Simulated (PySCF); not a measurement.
**[Lu(C6H6)2]3+: from a saddle point downhill**

PySCF 2.14.0, RKS PBE, Lu lcecp-1-SVP with ECP60, C def2-SVP, H def2-SVP; non-relativistic Hamiltonian with scalar-relativistic core potentials where named; density fitting; no spin-orbit coupling. Relaxed within the symmetry of its start, the geometry (D6d) is

```xyz
25

Lu    0.0000    0.0000    0.0000
C     1.3744    0.3683    2.3145
C     0.3683    1.3744    2.3145
C    -1.0061    1.0061    2.3145
C    -1.3744   -0.3683    2.3145
C    -0.3683   -1.3744    2.3145
C     1.0061   -1.0061    2.3145
H     2.4417    0.6542    2.3603
H     0.6542    2.4417    2.3603
H    -1.7874    1.7874    2.3603
H    -2.4417   -0.6542    2.3603
H    -0.6542   -2.4417    2.3603
H     1.7874   -1.7874    2.3603
C     1.3744   -0.3683   -2.3145
C     0.3683   -1.3744   -2.3145
C    -1.0061   -1.0061   -2.3145
C    -1.3744    0.3683   -2.3145
C    -0.3683    1.3744   -2.3145
C     1.0061    1.0061   -2.3145
H     2.4417   -0.6542   -2.3603
H     0.6542   -2.4417   -2.3603
H    -1.7874   -1.7874   -2.3603
H    -2.4417    0.6542   -2.3603
H    -0.6542    2.4417   -2.3603
H     1.7874    1.7874   -2.3603
```

and its lowest harmonic modes are -42, -42, 14, 159, 159, 170 cm⁻¹ (negative: unstable). It was moved along the lowest mode and relaxed again.

Where does it end, and how much lower?

In C1, 0.086 eV lower, after 19 steps:
```xyz
25

Lu   -0.4903   -0.2162    0.0001
C     1.4404    0.3825    1.7937
C     0.4613    1.4052    1.9395
C    -0.8583    1.0715    2.3510
C    -1.2017   -0.2846    2.6122
C    -0.2229   -1.3066    2.4648
C     1.0975   -0.9731    2.0533
H     2.4796    0.6468    1.5283
H     0.7381    2.4636    1.7832
H    -1.6078    1.8702    2.5057
H    -2.2167   -0.5384    2.9717
H    -0.4783   -2.3553    2.7075
H     1.8679   -1.7628    1.9818
C     1.4480   -0.3268   -1.8741
C     0.5036   -1.3155   -2.2632
C    -0.8291   -0.9379   -2.5900
C    -1.2155    0.4297   -2.5299
C    -0.2699    1.4197   -2.1419
C     1.0612    1.0420   -1.8151
H     2.4945   -0.6160   -1.6690
H     0.8142   -2.3733   -2.3512
H    -1.5523   -1.7023   -2.9317
H    -2.2395    0.7283   -2.8237
H    -0.5596    2.4868   -2.1374
H     1.8077    1.8172   -1.5658
```

How do the contacts change?


| contact | saddle (Å) | end (Å) |
| --- | --- | --- |
| Lu1–C2 (C6H6) | 2.717 | 2.702 |
| Lu1–C14 (C6H6) | 2.717 | 2.698 |
| Lu1–C3 (C6H6) | 2.717 | 2.701 |


No frequency check is given for the end, and other unstable modes may remain.

An lcecp potential fixes the number of 4f electrons, so in runs with it no electron can move into or out of that shell.

State: singlet in the valence, with the 4f electrons in the core potential.

Cost: 3 timed runs behind this (inputs of 25 atoms) took 1.8 to 7.4 min of wall time each, on 8 threads of Arm Neoverse V2. The hosts were shared with other jobs.
